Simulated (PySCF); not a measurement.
Species: `C/C=C/c1ccncc1`. The columns A, B, C and D hold Mulliken, IAO, Hirshfeld and ESP-fitted charges (e) of one PBE0/pcSseg-1 density (PySCF), in a shuffled order. Coordinates in Å (GFN2-xTB); the density's dipole moment is (-3.26, -0.20, -0.11) D.

```json
{"atom": "C1", "x": "-3.271", "y": "-0.392", "z": "-0.255", "A": "-0.422", "B": "-0.200", "C": "-0.112", "D": "-0.385"}
{"atom": "C2", "x": "-1.793", "y": "-0.532", "z": "-0.361", "A": "-0.110", "B": "-0.213", "C": "-0.024", "D": "+0.198"}
{"atom": "C3", "x": "-0.921", "y": "0.318", "z": "0.177", "A": "-0.166", "B": "-0.031", "C": "-0.058", "D": "-0.697"}
{"atom": "C4", "x": "0.530", "y": "0.232", "z": "0.107", "A": "+0.029", "B": "-0.130", "C": "+0.011", "D": "+0.820"}
{"atom": "C5", "x": "1.307", "y": "1.226", "z": "0.708", "A": "-0.189", "B": "-0.155", "C": "-0.058", "D": "-0.698"}
{"atom": "C6", "x": "2.686", "y": "1.141", "z": "0.645", "A": "-0.009", "B": "+0.176", "C": "+0.013", "D": "+0.533"}
{"atom": "N7", "x": "3.331", "y": "0.157", "z": "0.040", "A": "-0.286", "B": "-0.412", "C": "-0.170", "D": "-0.748"}
{"atom": "C8", "x": "2.603", "y": "-0.788", "z": "-0.532", "A": "-0.009", "B": "+0.178", "C": "+0.013", "D": "+0.599"}
{"atom": "C9", "x": "1.220", "y": "-0.802", "z": "-0.531", "A": "-0.186", "B": "-0.139", "C": "-0.057", "D": "-0.820"}
{"atom": "H10", "x": "-3.699", "y": "-1.281", "z": "0.206", "A": "+0.156", "B": "+0.131", "C": "+0.050", "D": "+0.116"}
{"atom": "H11", "x": "-3.710", "y": "-0.298", "z": "-1.249", "A": "+0.156", "B": "+0.131", "C": "+0.050", "D": "+0.116"}
{"atom": "H12", "x": "-3.544", "y": "0.480", "z": "0.334", "A": "+0.146", "B": "+0.116", "C": "+0.048", "D": "+0.125"}
{"atom": "H13", "x": "-1.453", "y": "-1.392", "z": "-0.922", "A": "+0.140", "B": "+0.109", "C": "+0.048", "D": "+0.080"}
{"atom": "H14", "x": "-1.298", "y": "1.171", "z": "0.730", "A": "+0.140", "B": "+0.083", "C": "+0.045", "D": "+0.260"}
{"atom": "H15", "x": "0.835", "y": "2.053", "z": "1.217", "A": "+0.152", "B": "+0.077", "C": "+0.051", "D": "+0.204"}
{"atom": "H16", "x": "3.312", "y": "1.897", "z": "1.103", "A": "+0.155", "B": "+0.099", "C": "+0.050", "D": "+0.032"}
{"atom": "H17", "x": "3.164", "y": "-1.577", "z": "-1.017", "A": "+0.154", "B": "+0.098", "C": "+0.050", "D": "+0.017"}
{"atom": "H18", "x": "0.692", "y": "-1.606", "z": "-1.019", "A": "+0.150", "B": "+0.084", "C": "+0.050", "D": "+0.247"}
```

**Question.** Which column most likely holds the ESP-fitted charges?

**Answer.** D. Σ q r misses the density's dipole by 0.02 D (D), 0.23 D (B), 0.58 D (A), 1.13 D (C). Charges fitted to the outside potential are the only set here that is tied to the molecule's multipoles.

**Question.** And the Hirshfeld charges?

**Answer.** C. The mean sizes are 0.053 e (C), 0.142 e (B), 0.153 e (A), 0.372 e (D), and Hirshfeld charges are commonly the smallest of these schemes.

As computed, A = IAO, B = Mulliken, C = Hirshfeld, D = ESP-fitted. Hydrogens on carbon: IAO +0.14 to +0.16, Mulliken +0.08 to +0.13, Hirshfeld +0.04 to +0.05, ESP-fitted +0.02 to +0.26 e.

The Mulliken scheme counts on each atom the diagonal of the density matrix times the overlap matrix over that atom's basis functions. The ESP scheme is a least-squares fit of atom-centred charges to the potential on four shells outside the van der Waals surface, with the total charge fixed.

The structure is a single GFN2-xTB conformer in the gas phase; no vibrational or solvent corrections.

The run behind these numbers computed NMR shieldings as well. The run took about 1.8 min of CPU time (with the writing of density and orbital grids) (one thread, shared machine).

Conformer computed: `[CH3:1]/[CH:2]=[CH:3]/[c:4]1[cH:5][cH:6][n:7][cH:8][cH:9]1`: C2–C3–C4–C5 179°.
